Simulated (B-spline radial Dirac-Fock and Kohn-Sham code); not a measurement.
**EELS cross sections of the Rf O2 edge**

System: atomic rutherfordium, [Rn] 5f14 6d2 7s2 (predicted ground configuration). The computed values come from a radial B-spline solver: the first Born approximation with generalised oscillator strengths from a Dirac-Hartree-Slater potential (longitudinal and transverse terms; continuum final states only, so no white lines or fine structure). The edge is taken at 447.8 eV (orbital energy of the model).

Edge shape dσ/dE in barn per eV:

| E − edge (eV) | 100 kV, 10 mrad | 120 kV, 20 mrad | 300 kV, 100 mrad |
| --- | --- | --- | --- |
| 1 | 5.26 | 8.24 | 9.01 |
| 3 | 5.15 | 8.09 | 8.94 |
| 6 | 5.02 | 7.98 | 9.02 |
| 10 | 4.91 | 7.96 | 9.40 |
| 15 | 4.77 | 7.92 | 9.86 |
| 20 | 4.58 | 7.73 | 9.99 |
| 30 | 4.14 | 7.11 | 9.67 |
| 40 | 3.70 | 6.45 | 9.18 |
| 50 | 3.32 | 5.84 | 8.71 |
| 65 | 2.83 | 5.07 | 8.19 |
| 80 | 2.44 | 4.44 | 7.94 |
| 100 | 2.03 | 3.77 | 7.85 |
| 125 | 1.62 | 3.06 | 7.47 |
| 150 | 1.30 | 2.46 | 6.63 |
| 200 | 0.882 | 1.64 | 4.86 |
| 250 | 0.624 | 1.15 | 3.62 |
| 300 | 0.461 | 0.848 | 2.81 |

For the first setting the maximum lies 1 eV above the edge. The intensity 300 eV above the edge is 8.8 % of the maximum.
